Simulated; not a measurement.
Harmonic frequencies (cm⁻¹) at PBE0-D4/def2-TZVP from the program: 140, 344, 471, 479, 488, 685, 813, 866, 972, 1007, 1020, 1075, 1143, 1189, 1213, 1261, 1354, 1374, 1471, 1739, 3078, 3089, 3137, 3264.

Question: Which molecule is it?
A. `C=C(F)C=C(F)F`
B. `C=C(F)/C=C/F`
C. `FC1=CC(F)C1`
D. `C=C(F)C(=C)F`

Answer: C.

Wall-clock times of runs on species here: PBE0-D4/def2-TZVP vibrational analysis (4 runs), 92 s to 3 min each. They ran on 4 threads of various Arm Neoverse and Intel Xeon processors. Shared hosts; development build.
